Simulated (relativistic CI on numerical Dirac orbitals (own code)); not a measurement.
## Bk48+: computed level list

Calculated at this level of theory: Dirac-Coulomb-Breit CI, separate exchange-only KLI orbitals for each configuration, QED by a radiative potential, unscaled Slater integrals (own radial code, finite nucleus).

Configurations in the expansion (outside the closed core [Ar] 3d10): 4s²4p⁶4d¹⁰4f³, 4s²4p⁶4d⁹4f⁴, 4s²4p⁶4d¹⁰4f²5s, 4s²4p⁵4d¹⁰4f⁴, 4s²4p⁶4d¹⁰4f²5p, 4s²4p⁶4d¹⁰4f5s², 4s4p⁶4d¹⁰4f⁴, 4s²4p⁶4d¹⁰4f5s5p, 4s²4p⁶4d⁹4f³5s, 4s²4p⁶4d¹⁰4f²5d, 4s²4p⁶4d⁹4f²5s², 4s²4p⁶4d¹⁰4f²6s, 4s4p⁶4d¹⁰4f²5s². Levels of other configurations are missing.

The lowest level is 4s²4p⁶4d¹⁰4f³ ⁴I°9/2, with 61 % of that term; Hund's rules for 4s²4p⁶4d¹⁰4f³ give ⁴I° with J = 9/2, in agreement.

| No. | Configuration | Term | J | E (cm⁻¹) | % | Next component (%) | jj configuration (%) |
| --- | --- | --- | --- | --- | --- | --- | --- |
| 1 | 4s²4p⁶4d¹⁰4f³ | ⁴I° | 9/2 | 0 | 61 | 32 ²H° | 4f5/2^3 (97) |
| 2 | 4s²4p⁶4d¹⁰4f³ | ²D° | 3/2 | 67279 | 42 | 35 ⁴F° | 4f5/2^3 (97) |
| 3 | 4s²4p⁶4d¹⁰4f³ | ⁴G° | 5/2 | 109623 | 44 | 33 ²F° | 4f5/2^3 (95) |
| 4 | 4s²4p⁶4d¹⁰4f³ | ⁴I° | 11/2 | 142964 | 87 | 12 ²H° | 4f5/2^2 4f7/2 (99) |
| 5 | 4s²4p⁶4d¹⁰4f³ | ²G° | 9/2 | 178436 | 35 | 29 ⁴I° | 4f5/2^2 4f7/2 (97) |
| 6 | 4s²4p⁶4d¹⁰4f³ | ²K° | 13/2 | 199223 | 51 | 39 ⁴I° | 4f5/2^2 4f7/2 (92) |
| 7 | 4s²4p⁶4d¹⁰4f³ | ⁴F° | 5/2 | 203506 | 64 | 19 ²D° | 4f5/2^2 4f7/2 (98) |
| 8 | 4s²4p⁶4d¹⁰4f³ | ⁴S° | 3/2 | 206103 | 38 | 31 ⁴F° | 4f5/2^2 4f7/2 (98) |
| 9 | 4s²4p⁶4d¹⁰4f³ | ²G° | 7/2 | 206558 | 54 | 25 ⁴F° | 4f5/2^2 4f7/2 (99) |
| 10 | 4s²4p⁶4d¹⁰4f³ | ²K° | 15/2 | 230931 | 43 | 42 ²L° | 4f5/2^2 4f7/2 (93) |
| 11 | 4s²4p⁶4d¹⁰4f³ | ⁴G° | 7/2 | 236383 | 61 | 21 ⁴F° | 4f5/2^2 4f7/2 (96) |
| 12 | 4s²4p⁶4d¹⁰4f³ | ⁴D° | 1/2 | 257863 | 62 | 38 ²P° | 4f5/2^2 4f7/2 (99) |
| 13 | 4s²4p⁶4d¹⁰4f³ | ⁴D° | 5/2 | 258726 | 39 | 32 ²D° | 4f5/2^2 4f7/2 (97) |
| 14 | 4s²4p⁶4d¹⁰4f³ | ⁴D° | 3/2 | 259136 | 43 | 36 ²D° | 4f5/2^2 4f7/2 (95) |
| 15 | 4s²4p⁶4d¹⁰4f³ | ²I° | 11/2 | 259489 | 42 | 41 ²H° | 4f5/2^2 4f7/2 (96) |
| 16 | 4s²4p⁶4d¹⁰4f³ | ²H° | 9/2 | 280054 | 35 | 25 ⁴G° | 4f5/2^2 4f7/2 (84) |
| 17 | 4s²4p⁶4d¹⁰4f³ | ⁴I° | 13/2 | 315597 | 61 | 36 ²K° | 4f5/2 4f7/2^2 (93) |
| 18 | 4s²4p⁶4d¹⁰4f³ | ²H° | 9/2 | 348899 | 41 | 31 ⁴F° | 4f5/2 4f7/2^2 (97) |
| 19 | 4s²4p⁶4d¹⁰4f³ | ⁴I° | 15/2 | 355993 | 51 | 44 ²L° | 4f5/2 4f7/2^2 (84) |
| 20 | 4s²4p⁶4d¹⁰4f³ | ⁴F° | 7/2 | 356655 | 49 | 37 ²G° | 4f5/2 4f7/2^2 (91) |
| 21 | 4s²4p⁶4d¹⁰4f³ | ²H° | 11/2 | 359161 | 70 | 13 ⁴G° | 4f5/2 4f7/2^2 (94) |
| 22 | 4s²4p⁶4d¹⁰4f³ | ⁴S° | 3/2 | 370632 | 38 | 31 ²D° | 4f5/2 4f7/2^2 (97) |
| 23 | 4s²4p⁶4d¹⁰4f³ | ⁴D° | 7/2 | 377926 | 56 | 21 ²F° | 4f5/2^2 4f7/2 (61) |
| 24 | 4s²4p⁶4d¹⁰4f³ | ²D° | 5/2 | 389927 | 69 | 20 ⁴F° | 4f5/2 4f7/2^2 (98) |
| 25 | 4s²4p⁶4d¹⁰4f³ | ⁴G° | 9/2 | 394427 | 40 | 40 ²H° | 4f5/2 4f7/2^2 (92) |
| 26 | 4s²4p⁶4d¹⁰4f³ | ⁴G° | 11/2 | 406661 | 39 | 36 ²I° | 4f5/2 4f7/2^2 (96) |
| 27 | 4s²4p⁶4d¹⁰4f³ | ²P° | 1/2 | 408084 | 62 | 38 ⁴D° | 4f5/2 4f7/2^2 (99) |
| 28 | 4s²4p⁶4d¹⁰4f³ | ²I° | 13/2 | 413827 | 87 | 13 ²K° | 4f5/2 4f7/2^2 (99) |
| 29 | 4s²4p⁶4d¹⁰4f³ | ²L° | 17/2 | 421449 | 100 |  | 4f5/2 4f7/2^2 (100) |
| 30 | 4s²4p⁶4d¹⁰4f³ | ²D° | 3/2 | 427433 | 46 | 39 ⁴D° | 4f5/2 4f7/2^2 (97) |

Energies count from the lowest computed level; ° marks odd parity. Filled j subshells are mostly left out of the jj labels.

The mean weight of the leading LS term, summed over parents, in these 30 levels is 54 %, and that of the leading jj configuration (from the same eigenvectors) 94 %, so jj coupling describes them better and the LS labels are nominal.

At this charge energies of transitions that change n are usually good to better than 1 %, and those within a shell (Δn = 0) to a few per cent.

LS names give the leading component of a level, which can be under half, so a name can repeat, a term be missing and a line seem to break the LS rules.

Cost: the run behind this took 1.9 s on one thread (processor not recorded).
